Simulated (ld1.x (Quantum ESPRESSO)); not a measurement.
**Scattering properties, ultrasoft potential for N**

ld1.x (Quantum ESPRESSO) 7.5 input, shortened:

```
&input
   title='N', zed=7., rel=0, dft='PBE', iswitch=3,
   config='[He] 2s2 2p3'
 /
 &inputp
   pseudotype=3, tm=.true., lloc=-1, rcloc=2.40,
   nlcc=.false.,
   which_augfun='PSQ', rmatch_augfun=0.70
 /
4
2S  1  0   2.00   0.00  0.80  0.90  0.0
2S  1  0   0.00   1.45  0.80  0.90  0.0
2P  2  1   3.00   0.00  2.15  2.70  0.0
2P  2  1   0.00   0.65  2.15  2.70  0.0
 &test
   configts(1)='2s2 2p3'
 /
```

The phase is arctan(r·u′/u) with u = r·R(r), unwrapped; energies in Ry, scanned from -3 to 5 Ry. A pole is an energy at which the radial function vanishes at the test radius. The pseudo phase is shifted by a multiple of π to meet the all-electron one at the reference energy, and phase errors are pseudo minus all-electron; the curves can meet again beyond the range given. Levels narrower than the energy grid can be missing from the lists of poles.

```json
{"channel": "s", "radius (bohr)": "2.96", "reference energy (Ry)": "-1.36", "poles, all-electron": "-1.28, 2.90", "poles, pseudo": "-1.28, 2.92", "unbroken range about the reference energy with phases within 0.05 rad": "below 4.5", "phase error 1 Ry above the reference energy (rad)": "+0.000"}
{"channel": "p", "radius (bohr)": "2.96", "reference energy (Ry)": "-0.52", "poles, all-electron": "-0.37, 3.13", "poles, pseudo": "-0.37, 3.10", "unbroken range about the reference energy with phases within 0.05 rad": "the whole range", "phase error 1 Ry above the reference energy (rad)": "-0.000"}
```

The ghost test of this file was not conclusive. Its overlap operator is not positive definite in a basis up to 400 Ry (lowest eigenvalue s -9.08), so the file is unfit for use: the generalised eigenproblem breaks down once the basis is large enough, and its test numbers describe a broken file.

Phases in the s channel:

```
E (Ry)  all-electron  pseudo
 -3.00         1.359   1.359
 -2.52         1.331   1.331
 -2.04         1.281   1.281
 -1.56         1.012   1.012
 -1.08        -1.739  -1.739
 -0.60        -1.872  -1.872
 -0.12        -2.011  -2.011
  0.36        -2.327  -2.325
  0.84        -3.348  -3.346
  1.32        -4.240  -4.240
  1.80        -4.508  -4.508
  2.28        -4.625  -4.624
  2.76        -4.695  -4.694
  3.24        -4.749  -4.745
  3.72        -4.798  -4.789
  4.20        -4.855  -4.832
  4.68        -4.938  -4.869
```

Run time: the run behind this took 0.45 s of wall time on one thread (processor not recorded).
